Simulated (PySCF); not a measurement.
C₇H₇O, charge -1, singlet, geometry from GFN2-xTB (a state made from the parent by changing its charge); PySCF with PBE/STO-3G.

The PySCF input:
```python
from pyscf import gto, scf, dft

mol = gto.Mole()
mol.atom = '''
    C    -2.80440527   -0.31983126   -0.10487125
    C    -1.31030712   -0.14421460   -0.03903161
    C    -0.45842550   -1.24544328    0.02167452
    C     0.90566386   -1.10456067    0.06658548
    C     1.54906595    0.17461857    0.05274247
    O     2.80199305    0.31401844    0.09373218
    C     0.64213935    1.27991363   -0.01033464
    C    -0.72041835    1.11651886   -0.05453417
    H    -3.14599719   -1.06490403    0.61780869
    H    -3.12362154   -0.65598717   -1.09763053
    H    -3.31364917    0.62097561    0.10767569
    H    -0.89468189   -2.24362121    0.03570709
    H     1.53818816   -1.98539958    0.11611069
    H     1.06624796    2.27906348   -0.02166704
    H    -1.36230838    1.99571769   -0.10124677
'''
mol.basis = 'sto-3g'
mol.charge = -1
mol.verbose = 4
mol.build()

mf = dft.RKS(mol)
mf.xc = 'pbe'
mf.diis = False
mf.max_cycle = 100
mf.kernel()
```

It wrote (shortened):

```
PySCF version 2.14.0

[INPUT] verbose = 4
[INPUT] num. atoms = 15
[INPUT] num. electrons = 58
[INPUT] charge = -1
[INPUT] spin (= nelec alpha-beta = 2S) = 0
[INPUT] symmetry False subgroup None
[INPUT] Mole.unit = angstrom
[INPUT] Symbol           X                Y                Z      unit          X                Y                Z       unit  Magmom
[...]
nuclear repulsion = 332.270278689558
number of shells = 31
number of NR pGTOs = 141
number of NR cGTOs = 47
basis = sto-3g
ecp = {}

******** <class 'pyscf.dft.rks.RKS'> ********
method = RKS
initial guess = minao
damping factor = 0
level_shift factor = 0
DIIS disabled
SCF conv_tol = 1e-09
SCF conv_tol_grad = None
SCF max_cycles = 100
direct_scf = True
direct_scf_tol = 1e-13
XC library pyscf.dft.libxc version 7.1.2
    S. Lehtola, C. Steigemann, M. J. T. Oliveira, and M. A. L. Marques,  SoftwareX 7, 1–5 (2018)
XC functionals = pbe
    J. P. Perdew, K. Burke, and M. Ernzerhof,  Phys. Rev. Lett. 77, 3865 (1996)
    J. P. Perdew, K. Burke, and M. Ernzerhof,  Phys. Rev. Lett. 78, 1396 (1997)
    J. P. Perdew, K. Burke, and M. Ernzerhof,  Phys. Rev. Lett. 77, 3865 (1996)
    J. P. Perdew, K. Burke, and M. Ernzerhof,  Phys. Rev. Lett. 78, 1396 (1997)
radial grids:
    Treutler-Ahlrichs [JCP 102, 346 (1995); DOI:10.1063/1.469408] (M4) radial grids

becke partition: Becke, JCP 88, 2547 (1988); DOI:10.1063/1.454033
pruning grids: <function nwchem_prune>
grids dens level: 3
symmetrized grids: False
atomic radii adjust function: <function treutler_atomic_radii_adjust>
small_rho_cutoff = 0
Set gradient conv threshold to 3.16228e-05
Initial guess from minao.
tot grids = 181568
init E= -342.566379694265
[...]
cycle= 1 E= -341.12280469797  delta_E= 1.44  |g|= 0.628  |ddm|= 5.56
[...]
cycle= 2 E= -337.267830948166  delta_E= 3.85  |g|= 2.51  |ddm|= 4.66
[...]
cycle= 3 E= -331.622405696489  delta_E= 5.65  |g|= 3.62  |ddm|= 8.39
[...]
cycle= 4 E= -266.310115404626  delta_E= 65.3  |g|= 6.13  |ddm|= 20.9
[...]
cycle= 5 E= -278.679029652677  delta_E= -12.4  |g|= 3.21  |ddm|= 26.8
[...]
cycle= 6 E= -250.482462222837  delta_E= 28.2  |g|= 3.78  |ddm|= 27.9
[...]
cycle= 7 E= -278.306435064598  delta_E= -27.8  |g|= 3.02  |ddm|=   28
[...]
cycle= 8 E= -250.470667127019  delta_E= 27.8  |g|= 3.77  |ddm|=   28
[...]
cycle= 9 E= -278.30663862849  delta_E= -27.8  |g|= 3.02  |ddm|=   28
[...]
cycle= 10 E= -250.470647444706  delta_E= 27.8  |g|= 3.77  |ddm|=   28
[...]
cycle= 11 E= -278.306579420944  delta_E= -27.8  |g|= 3.02  |ddm|=   28
[...]
cycle= 12 E= -250.470648802704  delta_E= 27.8  |g|= 3.77  |ddm|=   28
[...]
cycle= 13 E= -278.306575387646  delta_E= -27.8  |g|= 3.02  |ddm|=   28
[...]
cycle= 14 E= -250.470648897258  delta_E= 27.8  |g|= 3.77  |ddm|=   28
[...]
cycle= 15 E= -278.306575135803  delta_E= -27.8  |g|= 3.02  |ddm|=   28
[...]
cycle= 16 E= -250.470648903171  delta_E= 27.8  |g|= 3.77  |ddm|=   28
[...]
cycle= 17 E= -278.306575120163  delta_E= -27.8  |g|= 3.02  |ddm|=   28
[...]
cycle= 18 E= -250.470648903535  delta_E= 27.8  |g|= 3.77  |ddm|=   28
[...]
cycle= 19 E= -278.306575119193  delta_E= -27.8  |g|= 3.02  |ddm|=   28
[...]
cycle= 20 E= -250.470648903559  delta_E= 27.8  |g|= 3.77  |ddm|=   28
[...]
cycle= 21 E= -278.306575119133  delta_E= -27.8  |g|= 3.02  |ddm|=   28
[...]
cycle= 22 E= -250.470648903562  delta_E= 27.8  |g|= 3.77  |ddm|=   28
[...]
cycle= 23 E= -278.306575119128  delta_E= -27.8  |g|= 3.02  |ddm|=   28
[...]
cycle= 24 E= -250.470648903563  delta_E= 27.8  |g|= 3.77  |ddm|=   28
[...]
cycle= 25 E= -278.306575119129  delta_E= -27.8  |g|= 3.02  |ddm|=   28
[...]
cycle= 26 E= -250.470648903562  delta_E= 27.8  |g|= 3.77  |ddm|=   28
[...]
cycle= 27 E= -278.306575119128  delta_E= -27.8  |g|= 3.02  |ddm|=   28
[...]
cycle= 28 E= -250.470648903562  delta_E= 27.8  |g|= 3.77  |ddm|=   28
[...]
cycle= 29 E= -278.306575119128  delta_E= -27.8  |g|= 3.02  |ddm|=   28
[...]
cycle= 30 E= -250.470648903563  delta_E= 27.8  |g|= 3.77  |ddm|=   28
[...]
[...]
[...]
cycle= 50 E= -250.470648903563  delta_E= 27.8  |g|= 3.77  |ddm|=   28
[...]
cycle= 51 E= -278.306575119128  delta_E= -27.8  |g|= 3.02  |ddm|=   28
[...]
cycle= 52 E= -250.470648903563  delta_E= 27.8  |g|= 3.77  |ddm|=   28
[...]
cycle= 53 E= -278.306575119128  delta_E= -27.8  |g|= 3.02  |ddm|=   28
[...]
cycle= 54 E= -250.470648903561  delta_E= 27.8  |g|= 3.77  |ddm|=   28
[...]
cycle= 55 E= -278.306575119129  delta_E= -27.8  |g|= 3.02  |ddm|=   28
[...]
cycle= 56 E= -250.470648903562  delta_E= 27.8  |g|= 3.77  |ddm|=   28
[...]
cycle= 57 E= -278.306575119129  delta_E= -27.8  |g|= 3.02  |ddm|=   28
[...]
cycle= 58 E= -250.470648903562  delta_E= 27.8  |g|= 3.77  |ddm|=   28
[...]
cycle= 59 E= -278.306575119128  delta_E= -27.8  |g|= 3.02  |ddm|=   28
[...]
cycle= 60 E= -250.470648903561  delta_E= 27.8  |g|= 3.77  |ddm|=   28
[...]
cycle= 61 E= -278.306575119129  delta_E= -27.8  |g|= 3.02  |ddm|=   28
[...]
cycle= 62 E= -250.470648903562  delta_E= 27.8  |g|= 3.77  |ddm|=   28
[...]
cycle= 63 E= -278.306575119129  delta_E= -27.8  |g|= 3.02  |ddm|=   28
[...]
cycle= 64 E= -250.470648903562  delta_E= 27.8  |g|= 3.77  |ddm|=   28
[...]
cycle= 65 E= -278.306575119128  delta_E= -27.8  |g|= 3.02  |ddm|=   28
[...]
cycle= 66 E= -250.470648903561  delta_E= 27.8  |g|= 3.77  |ddm|=   28
[...]
cycle= 67 E= -278.306575119129  delta_E= -27.8  |g|= 3.02  |ddm|=   28
[...]
cycle= 68 E= -250.470648903563  delta_E= 27.8  |g|= 3.77  |ddm|=   28
[...]
cycle= 69 E= -278.306575119128  delta_E= -27.8  |g|= 3.02  |ddm|=   28
[...]
cycle= 70 E= -250.470648903562  delta_E= 27.8  |g|= 3.77  |ddm|=   28
[...]
cycle= 71 E= -278.306575119129  delta_E= -27.8  |g|= 3.02  |ddm|=   28
[...]
cycle= 72 E= -250.470648903561  delta_E= 27.8  |g|= 3.77  |ddm|=   28
[...]
cycle= 73 E= -278.306575119128  delta_E= -27.8  |g|= 3.02  |ddm|=   28
[...]
cycle= 74 E= -250.470648903561  delta_E= 27.8  |g|= 3.77  |ddm|=   28
[...]
cycle= 75 E= -278.306575119128  delta_E= -27.8  |g|= 3.02  |ddm|=   28
[...]
cycle= 76 E= -250.470648903562  delta_E= 27.8  |g|= 3.77  |ddm|=   28
[...]
cycle= 77 E= -278.306575119128  delta_E= -27.8  |g|= 3.02  |ddm|=   28
[...]
cycle= 78 E= -250.470648903563  delta_E= 27.8  |g|= 3.77  |ddm|=   28
[...]
cycle= 79 E= -278.306575119128  delta_E= -27.8  |g|= 3.02  |ddm|=   28
[...]
cycle= 80 E= -250.470648903562  delta_E= 27.8  |g|= 3.77  |ddm|=   28
[...]
cycle= 81 E= -278.306575119128  delta_E= -27.8  |g|= 3.02  |ddm|=   28
[...]
cycle= 82 E= -250.470648903562  delta_E= 27.8  |g|= 3.77  |ddm|=   28
[...]
cycle= 83 E= -278.306575119128  delta_E= -27.8  |g|= 3.02  |ddm|=   28
[...]
cycle= 84 E= -250.470648903562  delta_E= 27.8  |g|= 3.77  |ddm|=   28
[...]
cycle= 85 E= -278.306575119128  delta_E= -27.8  |g|= 3.02  |ddm|=   28
[...]
cycle= 86 E= -250.470648903562  delta_E= 27.8  |g|= 3.77  |ddm|=   28
[...]
cycle= 87 E= -278.306575119128  delta_E= -27.8  |g|= 3.02  |ddm|=   28
[...]
cycle= 88 E= -250.470648903562  delta_E= 27.8  |g|= 3.77  |ddm|=   28
[...]
cycle= 89 E= -278.306575119128  delta_E= -27.8  |g|= 3.02  |ddm|=   28
[...]
cycle= 90 E= -250.470648903561  delta_E= 27.8  |g|= 3.77  |ddm|=   28
[...]
cycle= 91 E= -278.306575119128  delta_E= -27.8  |g|= 3.02  |ddm|=   28
[...]
cycle= 92 E= -250.470648903561  delta_E= 27.8  |g|= 3.77  |ddm|=   28
[...]
cycle= 93 E= -278.306575119129  delta_E= -27.8  |g|= 3.02  |ddm|=   28
[...]
cycle= 94 E= -250.470648903562  delta_E= 27.8  |g|= 3.77  |ddm|=   28
[...]
cycle= 95 E= -278.306575119128  delta_E= -27.8  |g|= 3.02  |ddm|=   28
[...]
cycle= 96 E= -250.470648903562  delta_E= 27.8  |g|= 3.77  |ddm|=   28
[...]
cycle= 97 E= -278.306575119127  delta_E= -27.8  |g|= 3.02  |ddm|=   28
[...]
cycle= 98 E= -250.470648903561  delta_E= 27.8  |g|= 3.77  |ddm|=   28
[...]
cycle= 99 E= -278.306575119128  delta_E= -27.8  |g|= 3.02  |ddm|=   28
[...]
cycle= 100 E= -250.470648903562  delta_E= 27.8  |g|= 3.77  |ddm|=   28
SCF not converged.
SCF energy = -250.470648903562
```

Convergence was not reached.
